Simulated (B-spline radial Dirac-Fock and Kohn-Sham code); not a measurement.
## X-ray scattering factor of Cf³⁺

System: the Cf³⁺ ion in the configuration [Rn] 5f8 7p1 (not the ground configuration).

Model: Dirac-Fock densities. Program: a radial finite-basis atomic code. f₀ is the Fourier transform of the spherical electron density, S the Waller-Hartree incoherent function, and s = sin θ/λ.

| s (Å⁻¹) | f₀ | S |
| --- | --- | --- |
| 0 | 95.000 | 0.000 |
| 0.07 | 92.955 | 2.327 |
| 0.08 | 92.383 | 2.883 |
| 0.1 | 91.093 | 4.037 |
| 0.12 | 89.649 | 5.221 |
| 0.14 | 88.090 | 6.423 |
| 0.17 | 85.597 | 8.241 |
| 0.2 | 82.976 | 10.044 |
| 0.24 | 79.375 | 12.365 |
| 0.28 | 75.761 | 14.577 |
| 0.34 | 70.549 | 17.736 |
| 0.4 | 65.798 | 20.717 |
| 0.48 | 60.290 | 24.364 |
| 0.57 | 55.078 | 28.055 |
| 0.68 | 49.756 | 32.179 |
| 0.81 | 44.525 | 36.655 |
| 0.96 | 39.546 | 41.324 |
| 1.15 | 34.422 | 46.522 |
| 1.36 | 29.773 | 51.261 |
| 1.63 | 24.823 | 55.989 |
| 1.94 | 20.372 | 60.355 |
| 2.3 | 16.811 | 64.750 |
| 2.74 | 14.208 | 69.436 |

f₀ starts at the number of electrons, 95, and has fallen to half at s ≈ 0.74 Å⁻¹. The sum of ⟨r²⟩ over the electrons is 60.95 bohr².

Values without a named source are computed, but for edge energies of neutral atoms, which are taken from tables.
